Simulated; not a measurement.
Reactions of BrClH3NSi, SMILES `N[SiH](Cl)Br`.

Program: an electronic-structure code. Geometries: PBE0-D4/def2-TZVP. ΔE: electronic, gas phase. CCSD(T)/CBS is the MP2 limit (def2-TZVPP, def2-QZVPP) plus CCSD(T) − MP2 in def2-TZVPP, frozen cores. This one scheme is used for every species, atoms too. Open shells (•) are unrestricted, without spin–orbit coupling. Spin–orbit coupling would lower the free atoms: a little for Cl. For Br outer-core shells are correlated without core-valence functions, so the limit isn't a true one: a few kJ/mol of doubt a bond, and 10 to 20 or more in all where bonds break to atoms. Scalar relativity is left out up to krypton. One conformer a species, not always the lowest.

(1) Order these by ΔE at CCSD(T)/CBS, lowest first. (Best estimate.)
A. `N[SiH](Cl)Br` + HCl → `N[SiH](Cl)Cl` + HBr
B. `N[SiH](Cl)Br` + `N[SiH](O)O` → `N[Si@H](Cl)O[Si@@H](N)O` + HBr
C. `N[SiH](Cl)Br` + `N[SiH2]S` → `N[SiH2]S[SiH](N)Cl` + HBr
D. `N[SiH](Cl)Br` + `[CH3]`• → `N[Si](Cl)Br`• + CH₄
E. `N[SiH](Cl)Br` + CH₃OH → `CO[SiH](N)Cl` + HBr
F. `N[SiH](Cl)Br` + Cl• → `N[Si](Cl)Br`• + HCl

Largest T1 diagnostic: 0.011, for `N[Si](Cl)Br`•.

## Answers

(1) D (-0.69 eV), F (-0.46 eV), B (-0.35 eV), E (-0.15 eV), A (-0.04 eV), C (+0.19 eV).

Wall times of runs on species here: PBE0-D4/def2-TZVP vibrational analysis (11 runs), 1.5 s to 2.7 min each. They ran on 2 to 4 threads of various AMD EPYC and Arm Neoverse processors (where recorded). Some shared hosts; development build.
